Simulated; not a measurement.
System: Pt (charge 0, triplet).

Wanted: singlet-triplet gap (E(singlet) - E(triplet); the singlet is one closed-shell determinant, which may describe it poorly; each state is the SCF solution reached for its spin; for the singlet the Hartree-Fock reference is unstable and T1 is 0.005), in kJ/mol. Frozen core in correlated methods unless marked; unrestricted references for open shells; no spin-orbit coupling. The frozen core is the preceding noble-gas configuration, with the filled d and f shells of earlier blocks. Past Kr the def2 sets carry scalar-relativistic core potentials. Basis-set limits of correlation are two-point, X^-3; Hartree-Fock from the larger set.

CCSD(T)/CBS(def2-TZVPPD,def2-QZVPPD) gives 31.2 kJ/mol.

Q: Another calculation gave 22.9 kJ/mol. Which level was it?
A. BHLYP/def2-TZVPD
B. SVWN5/def2-TZVPD
C. r2SCAN/def2-TZVPD
D. wB97X-V/def2-TZVPD

A: D, wB97X-V/def2-TZVPD. The others give 48.6 (BHLYP), 37.7 (SVWN5), 74.3 (r2SCAN) kJ/mol.
